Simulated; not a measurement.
`C=NB(F)Br` + `[F][ZnH]` → `C=NB(F)F` + `[ZnH][Br]`  (redistribution)

Isolated molecules relaxed with PBE0-D4/def2-TZVP; ΔE leaves out vibrations. CCSD(T)/CBS adds triple-zeta CCSD(T) − MP2 to the extrapolated MP2 energy (def2 sets, frozen cores). Functionals use def2-TZVPP. For Br outer-core shells are correlated without core-valence functions, which leaves a few kJ/mol of doubt a bond. Scalar relativity is left out up to krypton. Each species was taken in one conformer, which may not be the lowest.

`C=NB(F)Br`:

Cartesian coordinates in Å:
```
C -1.254 0.425 -0.215
N -0.241 -0.136 0.235
B 1.117 -0.334 0.350
F 1.815 0.206 1.339
Br 2.019 -1.521 -0.871
H -2.255 0.083 0.064
H -1.200 1.277 -0.903
```

`[F][ZnH]`:

Z-matrix (Å, degrees):
```
Zn
F 1 1.750
H 1 1.507 2 180.0
```

`C=NB(F)F`:

```xyz
7

C     1.144   -0.259    0.504
N     0.117    0.393    0.231
B    -1.100    0.313   -0.458
F    -1.203    0.728   -1.712
F    -2.209   -0.071    0.158
H     1.317   -1.286    0.158
H     1.935    0.182    1.118
```

`[ZnH][Br]`:

```xyz
3

Zn   -0.017   -0.040    0.235
Br    0.142    0.333   -1.970
H    -0.125   -0.294    1.734
```

```
         level  ΔE (kJ/mol)
       ωB97M-V       -139.6
          BLYP       -124.6
        r2SCAN       -133.5
          PBE0       -138.8
       r2SCANh       -138.6
         BHLYP       -153.7
 HF/def2-QZVPP       -172.7
CCSD/CBS(def2)       -140.3
```

Q: What does CCSD(T)/CBS give? (Estimate.)

A: The calculation gave: -134.9 kJ/mol. The listed levels differ from it by -4.7, 10.3, 1.4, -3.9, -3.7, -18.8, -37.8, -5.4 kJ/mol.

Largest T1 diagnostic among the species: 0.018.

From BLYP to BHLYP (50 % exact exchange), in def2-TZVPP and without D4, ΔE moves by −29.1 kJ/mol. The D4 term adds +3.8 kJ/mol with B3LYP and +2.1 kJ/mol with PBE0; it sums over pairs of atoms, weighted by their polarisabilities, and B3LYP, whose exchange is more repulsive, gets the larger term. In def2-TZVPP, CCSD(T) changes the Hartree–Fock value by +38.9 kJ/mol (the triples alone add +5.4 kJ/mol) and MP2 changes it by +44.8 kJ/mol.

B3LYP here is the variant with VWN-RPA as its local correlation; programs differ in this.

CCSD(T)/CBS has its own doubt, a few kJ/mol and more with outer-core shells, so smaller differences from it don't rank the levels.

Wall-clock times of runs on species here (3 to 7 atoms): PBE0-D4/def2-TZVPP single point (4 runs), 0.81 to 2.1 s each; B97M-V/def2-TZVPP single point (4 runs), 2.1 to 8 s each; wB97M-V/def2-TZVPP single point (4 runs), 2.7 to 9 s each; PBE0-D4/def2-TZVP relaxation (4 runs), 4.9 to 61 s each; PBE0-D4/def2-TZVP vibrational analysis (3 runs), 9.5 to 92 s each; CCSD(T)/def2-TZVPP single point (2 runs), 71 s to 1.7 min each. They ran on 2 to 4 threads of various AMD EPYC and Arm Neoverse processors (where recorded). Some hosts were shared, so the times are rough. The program was a development build.
